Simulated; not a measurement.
Relaxation of Cu(PMe3)(SMe) (C4H12CuPS) with RKS r2SCAN-D4/def2-SVP.

```sh
$ dft run in.yaml --threads 4 --pin off --events-out ev --progress --plain --max-ram 4787MiB
```

```yaml
crystal:
  periodic: [false, false, false]
  atoms:
    - {symbol: C, position_ang: [0.747180, -1.933190, 1.591810]}
    - {symbol: C, position_ang: [1.212920, 0.866090, 1.608650]}
    - {symbol: C, position_ang: [-1.444480, -0.127240, 1.594210]}
    - {symbol: C, position_ang: [-0.543000, 1.249870, -4.008570]}
    - {symbol: Cu, position_ang: [0.176180, -0.380530, -1.422490]}
    - {symbol: P, position_ang: [0.174930, -0.395340, 0.777460]}
    - {symbol: S, position_ang: [0.179360, -0.385100, -3.619710]}
    - {symbol: H, position_ang: [0.702850, -1.835010, 2.676160]}
    - {symbol: H, position_ang: [1.771110, -2.139850, 1.284200]}
    - {symbol: H, position_ang: [0.117200, -2.762440, 1.272810]}
    - {symbol: H, position_ang: [2.249720, 0.733310, 1.302590]}
    - {symbol: H, position_ang: [0.886620, 1.858250, 1.300340]}
    - {symbol: H, position_ang: [1.137130, 0.776610, 2.692210]}
    - {symbol: H, position_ang: [-1.844770, 0.837840, 1.286820]}
    - {symbol: H, position_ang: [-2.137030, -0.905410, 1.275770]}
    - {symbol: H, position_ang: [-1.340260, -0.151560, 2.678670]}
    - {symbol: H, position_ang: [-1.547070, 1.321260, -3.596190]}
    - {symbol: H, position_ang: [-0.584350, 1.332530, -5.091010]}
    - {symbol: H, position_ang: [0.085750, 2.039910, -3.603720]}
basis:
  gaussian: {orbitals: def2-SVP}
hamiltonian: {xc: r2scan, dispersion: d4}
scf: {lower_state_search: "off"}
output: {orbitals: {seedname: orbitals}}
relax: {f_tol: 0.02, max_steps: 100}
```

It took 19 s on 4 threads of Arm Neoverse V1 on a shared host.

Positions (Å) and forces (eV/Å) at steps 1, 2, 3, 4 of 4:

```xyz
19
step=1 energy=-69090.7292 eV
C     0.747   -1.933    1.592   -0.098    0.239   -0.292
C     1.213    0.866    1.609   -0.161   -0.210   -0.267
C    -1.444   -0.127    1.594    0.266   -0.059   -0.283
C    -0.543    1.250   -4.009    0.225   -0.499    0.362
Cu    0.176   -0.381   -1.422   -0.013    0.021   -0.186
P     0.175   -0.395    0.777   -0.007    0.010   -0.269
S     0.179   -0.385   -3.620    0.152   -0.348    0.616
H     0.703   -1.835    2.676   -0.009    0.019    0.411
H     1.771   -2.140    1.284    0.366   -0.125   -0.089
H     0.117   -2.762    1.273   -0.187   -0.327   -0.090
H     2.250    0.733    1.303    0.376    0.001   -0.094
H     0.887    1.858    1.300   -0.073    0.376   -0.093
H     1.137    0.777    2.692   -0.018   -0.016    0.411
H    -1.845    0.838    1.287   -0.190    0.330   -0.092
H    -2.137   -0.905    1.276   -0.282   -0.241   -0.095
H    -1.340   -0.152    2.679    0.022   -0.001    0.415
H    -1.547    1.321   -3.596   -0.418    0.216    0.047
H    -0.584    1.333   -5.091   -0.071    0.157   -0.454
H     0.086    2.040   -3.604    0.121    0.455    0.044
19
step=2 energy=-69090.7959 eV
C     0.754   -1.952    1.573   -0.060    0.158    0.009
C     1.225    0.886    1.588   -0.105   -0.138    0.023
C    -1.466   -0.121    1.572    0.174   -0.036    0.018
C    -0.535    1.231   -3.957    0.080   -0.182    0.107
Cu    0.177   -0.383   -1.385   -0.006    0.013   -0.073
P     0.175   -0.394    0.793   -0.010    0.015   -0.401
S     0.189   -0.408   -3.549    0.019   -0.044    0.250
H     0.717   -1.873    2.668    0.014   -0.039    0.128
H     1.783   -2.162    1.257    0.092   -0.011   -0.034
H     0.120   -2.786    1.246   -0.061   -0.066   -0.035
H     2.268    0.752    1.274    0.088   -0.019   -0.036
H     0.898    1.883    1.267   -0.037    0.083   -0.036
H     1.162    0.817    2.683    0.025    0.032    0.126
H    -1.869    0.848    1.251   -0.026    0.086   -0.035
H    -2.162   -0.904    1.246   -0.053   -0.071   -0.035
H    -1.385   -0.137    2.668   -0.041    0.008    0.127
H    -1.557    1.336   -3.570   -0.115    0.043    0.023
H    -0.573    1.310   -5.050   -0.023    0.051   -0.148
H     0.079    2.057   -3.575    0.046    0.114    0.023
19
step=3 energy=-69090.8048 eV
C     0.750   -1.942    1.564    0.011   -0.029   -0.013
C     1.220    0.882    1.585    0.017    0.021   -0.005
C    -1.460   -0.120    1.568   -0.023    0.004   -0.006
C    -0.530    1.220   -3.937   -0.005    0.012   -0.022
Cu    0.176   -0.382   -1.390    0.002   -0.003    0.050
P     0.173   -0.390    0.771   -0.007    0.010    0.095
S     0.195   -0.421   -3.529   -0.017    0.038   -0.032
H     0.717   -1.870    2.665   -0.003    0.009   -0.046
H     1.782   -2.154    1.245   -0.017   -0.007    0.008
H     0.114   -2.778    1.235    0.017    0.005    0.008
H     2.266    0.750    1.267   -0.014    0.012    0.008
H     0.892    1.883    1.263    0.015   -0.010    0.010
H     1.161    0.817    2.685   -0.006   -0.008   -0.046
H    -1.866    0.851    1.245   -0.005   -0.017    0.010
H    -2.158   -0.905    1.241    0.002    0.018    0.008
H    -1.383   -0.134    2.669    0.009   -0.002   -0.046
H    -1.558    1.332   -3.555    0.029   -0.018   -0.002
H    -0.570    1.307   -5.034    0.001   -0.001    0.024
H     0.080    2.055   -3.557   -0.006   -0.033   -0.002
19
step=4 energy=-69090.8055 eV
C     0.750   -1.944    1.559   -0.002    0.005   -0.001
C     1.221    0.886    1.585   -0.004   -0.006    0.002
C    -1.463   -0.118    1.569    0.009   -0.002    0.001
C    -0.529    1.217   -3.936    0.004   -0.008    0.001
Cu    0.175   -0.381   -1.384   -0.001    0.003    0.008
P     0.172   -0.387    0.775   -0.004    0.006    0.002
S     0.195   -0.422   -3.526   -0.004    0.008   -0.007
H     0.718   -1.875    2.659    0.001   -0.002   -0.002
H     1.782   -2.155    1.238   -0.002    0.000   -0.001
H     0.115   -2.779    1.229    0.001    0.001   -0.001
H     2.266    0.754    1.266   -0.002    0.001    0.000
H     0.894    1.886    1.265    0.001   -0.001    0.001
H     1.163    0.818    2.684    0.001    0.000   -0.002
H    -1.870    0.853    1.248   -0.001   -0.001    0.001
H    -2.161   -0.903    1.241    0.001    0.002    0.000
H    -1.387   -0.134    2.669   -0.001    0.000   -0.002
H    -1.556    1.328   -3.553    0.003   -0.002   -0.001
H    -0.569    1.305   -5.033    0.000    0.000    0.003
H     0.082    2.051   -3.555   -0.001   -0.004   -0.001
```

The relaxation made no stability test and no search for a lower SCF solution. No other spin state of charge 0 was run.
